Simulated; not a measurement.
A set of 12 reactions (hydrogenolysis), with CCSD(T)/CBS values in kJ/mol:

| reaction | ΔE |
| --- | --- |
| `F[CH]([SiH3])[AlH][SH]` + H₂ → `[AlH2][SH]` + `FC[SiH3]` | -23.0 |
| `CNC(N)[SiH3]` + H₂ → `NC[SiH3]` + CH₃NH₂ | -69.6 |
| `OC(F)(F)[SiH2]Cl` + H₂ → `[SiH3]Cl` + `OC(F)F` | -52.7 |
| `Fc1ccsc1` + H₂ → `c1ccsc1` + H–F | -113.0 |
| `F[SiH]([SiH3])[CH2][AlH2]` + H₂ → `F[SiH2][SiH3]` + `[CH3][AlH2]` | 10.9 |
| `OCC[SiH2]O` + H₂ → `C[SiH2]O` + CH₃OH | -44.1 |
| `F[SiH]([SiH3])[CH2][AlH2]` + H₂ → `C[SiH](F)[SiH3]` + `[AlH3]` | 5.1 |
| `CS[SiH2]I` + H₂ → `CS[SiH3]` + HI | 77.6 |
| `N=C(O)[SiH3]` + H₂ → `N=CO` + SiH₄ | -31.9 |
| `[CH3][GeH2][C]#CF` + H₂ → `C#CF` + `[CH3][GeH3]` | 8.6 |
| `COCSC` + H₂ → `COC` + CH₃SH | -43.0 |
| `N[SiH2]S[SiH2]N` + H₂ → `N[SiH3]` + `N[SiH2]S` | 65.4 |

Gas-phase electronic energies from the program, PBE0-D4/def2-TZVP geometries. CCSD(T)/CBS is the MP2 limit (def2-TZVPP, def2-QZVPP) plus CCSD(T) − MP2 in def2-TZVPP, frozen cores. This one scheme is used for every species. Functionals use def2-TZVPP. def2 core potentials past Kr. For Ge, I outer-core shells are correlated without core-valence functions, which leaves a few kJ/mol of doubt a bond. Scalar relativity is left out up to krypton. Each species was taken in one conformer, which may not be the lowest.

Question: Give the mean, mean absolute and largest difference (level minus CCSD(T)/CBS, kJ/mol) for: r2SCAN-D4, PBE0-D4, ωB97X-V, ωB97M-V, PBE, PBE0, HF/def2-TZVPP, MP2/def2-TZVPP, CCSD(T)/def2-TZVPP, HF/def2-QZVPP, MP2/def2-QZVPP, SCS-MP2/def2-QZVPP, MP2/CBS(def2), CCSD/CBS(def2). (Estimate.)

Answer: Computed: 
```
             level   mean  mean absolute  largest
         r2SCAN-D4    5.0            5.1     20.9
           PBE0-D4    1.2            3.2     12.9
           ωB97X-V   -1.9            4.9     17.9
           ωB97M-V    0.5            3.0     15.2
               PBE   -1.0            4.6     20.0
              PBE0   -5.8            7.8     12.0
     HF/def2-TZVPP  -31.3           32.0    -51.2
    MP2/def2-TZVPP    3.0            3.9     11.1
CCSD(T)/def2-TZVPP   -2.7            4.0    -12.2
     HF/def2-QZVPP  -31.6           32.2    -51.1
    MP2/def2-QZVPP    4.4            5.3     11.1
SCS-MP2/def2-QZVPP   -2.9            3.7     -7.5
     MP2/CBS(def2)    5.7            6.9     16.3
    CCSD/CBS(def2)   -6.4            6.4     -8.7
```

The largest T1 diagnostic in the set is 0.014, for `N=C(O)[SiH3]` (customary mark 0.02).

CCSD(T)/CBS is a level of theory with its own doubt, and the functionals carry their triple-zeta basis error, so these figures describe this set and don't rank the functionals.

Wall times of runs on species here (2 to 15 atoms): PBE0-D4/def2-TZVPP single point (36 runs), 0.05 to 6.5 s each on 2 to 4 threads, plus one NVIDIA H100 GPU for one of the runs; wB97X-V/def2-TZVPP single point (36 runs), 0.15 to 14 s each on 2 to 4 threads, plus one NVIDIA H100 GPU for one of the runs; MP2/def2-QZVPP single point (21 runs), 4.9 to 41 s each on 2 to 4 threads, plus one NVIDIA H100 GPU for one of the runs; PBE0-D4/def2-TZVP vibrational analysis (30 runs), 0.15 s to 3.2 min each on 2 to 4 threads, plus one NVIDIA H100 GPU for one of the runs. They ran on various AMD EPYC, Arm Neoverse and Intel Xeon processors (where recorded). Some hosts and some GPUs were shared, so the times are rough. The program was a development build.
